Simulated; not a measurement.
## Reading a saddle point

A first-order saddle point of C$_{3}$H$_{9}$B, closed shell, PBE0-D4/def2-TZVP, with one imaginary mode of 1031i cm⁻¹:

```xyz
13
angstrom
B -0.2615 1.0323 0.3349
C 0.5801 -0.4948 0.0958
C -0.2452 -1.7360 0.3728
C -0.0219 2.0565 -0.6468
H -0.2350 0.3174 -0.7089
H -1.0433 0.9540 1.2287
H 1.2114 -0.6109 -0.7927
H 1.2786 -0.2914 0.9131
H 0.3945 -2.6136 0.4872
H -0.8274 -1.6186 1.2881
H -0.9479 -1.9392 -0.4392
H 0.6699 1.9385 -1.4782
H -0.5521 3.0056 -0.6550
```

Basis: def2-TZVPP and def2-QZVPP; cores frozen in the correlated methods. Extrapolation: Hartree–Fock as exp(−7.88 √X), correlation as X^−2.97.

**Question.** Which contacts change along the imaginary mode, and what lies on either side? (A judgement: the text doesn't fix the answer.)

**Answer.** By the calculation: The step is C₃H₉B ([CH3][BH][CH2][CH3]) → CH₃B ([BH][CH2]) + C₂H₆ (CC), with the molecules in contact on both sides. Shortening one way: C2–H5; lengthening the same way: B1–C2, C4–H5.
```json
{"pair": "C2–H5", "one side (Å)": "3.32", "saddle (Å)": "1.40", "other side (Å)": "1.09"}
{"pair": "B1–C2", "one side (Å)": "1.56", "saddle (Å)": "1.76", "other side (Å)": "3.05"}
{"pair": "C4–H5", "one side (Å)": "1.10", "saddle (Å)": "1.75", "other side (Å)": "3.12"}
```

**Question.** Which side is lower, and how far does the saddle lie above each? (An estimate is asked for; the value comes from the calculation.)

**Answer.** By the calculation: The side with B1–C2, C4–H5 short is lower by 1.972 eV; the saddle lies 2.666 eV above it and 0.694 eV above the other (CCSD(T) at an estimated basis limit (MP2 extrapolated from triple and quadruple zeta, plus CCSD(T) − MP2 in triple zeta); electronic energies).

No T1 diagnostic of these runs exceeds 0.011.

Labels in which every atom is bracketed show which atoms are joined, not bond orders.

For scale, one of the runs: CCSD(T)/def2-TZVPP, 250 basis functions, launched by `dft run in.yaml --threads 4 --pin off --events-out ev --progress --plain --max-ram 9574MiB`. Hardware: 4 CPU threads of an Intel Xeon, shared host. Wall time 2.2 min; peak host memory 5.5 GiB.
